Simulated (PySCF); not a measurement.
Ranking problems on computed properties.

Species are written as SMILES; each is one conformer at its optimised geometry, gas phase (atoms past krypton carry core potentials, spin–orbit coupling is left out); the electronic structure was computed with PySCF and density fitting.

Dipoles, sizes and rotational constants follow the conformer. The torsions of the flexible species, by atom-mapped SMILES:
- `[NH2:1][CH2:2][CH2:3][CH2:4][OH:5]`: N1–C2–C3–C4 60°, C2–C3–C4–O5 -65°, H–N1–C2–C3 71°, H–N1–C2–C3 -171°, H–O5–C4–C3 45°
- `[CH2:1]=[C:2]([CH:3]=[O:4])[CH2:5][CH3:6]`: C1–C2–C3–O4 -179°, C1–C2–C5–C6 -107°
- `[CH3:1]/[CH:2]=[C:3]1\[CH2:4][C@H:5]1[OH:6]`: H–O6–C5–C4 61°
- `[CH2:1]=[CH:2]/[CH:3]=[CH:4]/[O:5][CH3:6]`: C1–C2–C3–C4 180°, C3–C4–O5–C6 0°
- `[Cl:1][B:2]([Cl:3])[C@@H:4]1[CH2:5][S:6]1`: Cl1–B2–C4–C5 172°
- `[CH2:1]=[C:2]([CH3:3])[C:4]([CH3:5])=[O:6]`: C1–C2–C4–C5 1°
- `[CH3:1][CH2:2][P@:3]([CH3:4])(=[O:5])[C:6]([F:7])=[C:8]([F:9])[F:10]`: C1–C2–P3–C4 -56°, C2–P3–C6–F7 -73°
- `[CH3:1][C:2]([CH3:3])([CH3:4])[PH:5](=[O:6])[C:7]([CH3:8])([CH3:9])[CH3:10]`: C1–C2–P5–O6 -175°, C2–P5–C7–C8 -57°

The conformers of `C#CB1CC[C@H](C#C)C1` and `C1N2CN3CN1C[NH+](C2)C3` aren't listed.

Problem. Rank by electronic spatial extent ⟨r²⟩ about the centre of nuclear charge, lowest first (CAM-B3LYP/def2-SVPD at PBE0-D3(BJ)/def2-SVP geometries).
A. `NCCCO`
B. `C/C=C1\C[C@H]1O`
C. `C[C@@H]1CCC1=O`
D. `C=C(C=O)CC`

Solution. A (472 bohr²), C (565 bohr²), D (623 bohr²), B (703 bohr²).

Problem. Give the two extremes of that set in Å².

Solution. `NCCCO`: 132 Å²; `C/C=C1\C[C@H]1O`: 197 Å².

Problem. Rank by HOMO–LUMO gap, lowest first (CAM-B3LYP/def2-SVPD at PBE0-D3(BJ)/def2-SVP geometries).
A. `C=C(C=O)CC`
B. `C=C/C=C/OC`
C. `ClB(Cl)[C@@H]1CS1`
D. `C[O][Ag]<-[C-]#[O+]`
E. `C#CB1CC[C@H](C#C)C1`
F. `C1N2CN3CN1C[NH+](C2)C3`
G. `[OH][Cu]<-[n]1ccccc1`

Solution. G (6.10 eV), D (6.29 eV), C (7.82 eV), B (8.02 eV), E (8.28 eV), A (8.38 eV), F (9.30 eV).

Problem. Rank by smallest rotational constant, lowest first (PBE0-D3(BJ)/def2-SVP).
A. `C[O][Ag]<-[C-]#[O+]`
B. `C(=C)(C)C(=O)C`
C. `O=C1CC[C@H]1C`
D. `CC(C)(C)[PH](=O)C(C)(C)C`
E. `NCCCO`
F. `ClB(Cl)[C@@H]1CS1`
G. `CC[P@](C)(=O)C(F)=C(F)F`

Solution. G (0.715 GHz), D (0.766 GHz), F (1.024 GHz), A (1.254 GHz), B (2.080 GHz), C (2.364 GHz), E (2.907 GHz).

Problem. Rank by lowest singlet excitation, lowest first (TDDFT CAM-B3LYP/def2-SVPD at PBE0-D3(BJ)/def2-SVP geometries).
A. `[C@H]1(CCC1=O)C`
B. `ClB(Cl)[C@@H]1CS1`
C. `C[O][Ag]<-[C-]#[O+]`
D. `CC[P@](C)(=O)C(F)=C(F)F`
E. `C/C=C1\C[C@H]1O`
F. `C=C/C=C/OC`

Solution. C (3.57 eV), B (4.16 eV), A (4.32 eV), F (5.62 eV), E (5.97 eV), D (6.57 eV).

Problem. Give the two extremes of that set as wavelengths.

Solution. `C[O][Ag]<-[C-]#[O+]`: 347 nm; `CC[P@](C)(=O)C(F)=C(F)F`: 189 nm.

Problem. Rank by lowest triplet excitation (Tamm–Dancoff), lowest first (TDA CAM-B3LYP/def2-SVPD at PBE0-D3(BJ)/def2-SVP geometries).
A. `C[C@@H]1CCC1=O`
B. `ClB(Cl)[C@@H]1CS1`
C. `C=C/C=C/OC`
D. `C#CB1CC[C@H](C#C)C1`

Solution. C (3.17 eV), B (3.66 eV), A (3.79 eV), D (4.06 eV).

Problem. By how much do the two ends of that ranking differ?

Solution. By 0.89 eV, between `C#CB1CC[C@H](C#C)C1` and `C=C/C=C/OC`.

Problem. Rank by vertical ionisation energy, lowest first (ΔSCF CAM-B3LYP/def2-SVPD at PBE0-D3(BJ)/def2-SVP geometries).
A. `C[C@H]1C(=O)CC1`
B. `C#C[C@@H]1CB(CC1)C#C`
C. `CC[P@](C)(=O)C(F)=C(F)F`
D. `C[O][Ag]<-[C-]#[O+]`
E. `C1N2CN3CN1C[NH+](C2)C3`
F. `ClB([C@@H]1CS1)Cl`

Solution. D (8.36 eV), F (9.28 eV), A (9.43 eV), B (9.58 eV), C (9.92 eV), E (13.26 eV).

Wall time of the runs: PBE0-D3(BJ)/def2-SVP geometry optimisation (7 runs, 8 to 29 atoms), 42 s to 9.1 min each; TDDFT CAM-B3LYP/def2-SVPD (11 runs, 8 to 23 atoms), 27 s to 18 min each. They ran on one thread of various Arm Neoverse and Intel Xeon processors (where recorded). This isn't a like-for-like benchmark. Some hosts were shared, so the times are rough.
